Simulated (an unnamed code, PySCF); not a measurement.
Si(F)2(Me)(SH) (CH4F2SSi), SMILES C[Si](F)(F)S.

Geometry optimised at B3LYP-D3(BJ)/def2-SVP. One conformer was computed; it need not be the lowest.

Vertical ionisation energy (IE) and electron affinity (EA) in eV. Rows of orbital energies are one-electron estimates. Where ΔSCF, EOM or ADC give a negative EA the extra electron is unbound and the value depends on the basis.

| level | IE | EA |
|---|---|---|
| −ε(HOMO), −ε(LUMO), r2SCAN/def2-TZVP (PySCF) | 7.02 | 0.51 |
| −ε(HOMO), −ε(LUMO), PBE/def2-TZVP (PySCF) | 6.71 | 0.87 |
| ΔSCF, CAM-B3LYP/def2-SVPD (unnamed code), final states of multiplicity 2 and 2 | 10.51 | -1.10 |
| ΔSCF, PBE/def2-SVPD (unnamed code), final states of multiplicity 2 and 2 | 10.25 | -0.85 |

**Question.** What vertical singlet–triplet gap does ΔSCF give with CAM-B3LYP/def2-SVPD (unnamed code) and with PBE/def2-SVPD (unnamed code)? (An estimate is asked for; the answer gives what the named calculation found.)

**Answer.** 5.97 and 5.75 eV (triplet above singlet where positive).
